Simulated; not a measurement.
Cf2.75+, 95.25 electrons, occupied as [Rn] 5f7.75 7p1.5 (fractional occupations, a model configuration). All-electron calculation, scalar-relativistic Kohn-Sham, LDA (Slater exchange, Perdew-Wang correlation), spin-unpolarised, spherical densities, finite nucleus; Fermi nuclear charge, rms radius 5.84 fm (estimated from 0.836 A^(1/3) + 0.57 fm). Program: a radial shooting solver on a logarithmic mesh with Libxc functionals.

Radial electron density D(r) = 4 pi r^2 rho(r):

r (bohr)  D(r) (e/bohr)
0.001128          35.69
0.001324          42.99
0.001554          51.41
0.001823          60.97
0.002122          71.05
0.002491          82.57
0.002923          94.72
0.00343           107.1
0.004025          118.9
0.004723          129.5
0.005499          137.5
0.006453          142.9
0.007573          144.7
0.008886          142.7
0.01043           137.7
0.01224           131.4
0.01425           126.8
0.01672           126.6
0.01962           133.5
0.02302           148.2
0.02702           167.9
0.03145           185.6
0.03691           195.9
0.04332           192.7
0.05083           177.9
0.05965           161.3
0.07              155.9
0.08149           166.1
0.09563           184.3
0.1122            190.9
0.1317            173.6
0.1546            142.3
0.1814            122.4
0.2111            126.2
0.2478            139.9
0.2908            136.6
0.3412            108.4
0.4004            73.88
0.4662            54.36
0.547             49.04
0.642             46.93
0.7533            39.93
0.8841            30.21
1.037             22.26
1.208             17.03
1.417             12.46
1.663             8.052
1.952             4.364
2.291             2.056
2.688             1.057
3.129            0.7654
3.672            0.6114
4.309            0.4050
5.057            0.1955
5.934           0.06494
6.964           0.01419
8.107          0.002172
9.514         0.0001806

D(r) has 4 maxima, at r = 0.00751, 0.0384, 0.109, 0.264 bohr, and minima at 0.0156, 0.0683, 0.190 bohr, inside which lie 1.82, 10.79, 30.27 electrons.

Cost: the calculation behind this needed 0.15 s (wall time) on one thread (processor not recorded).
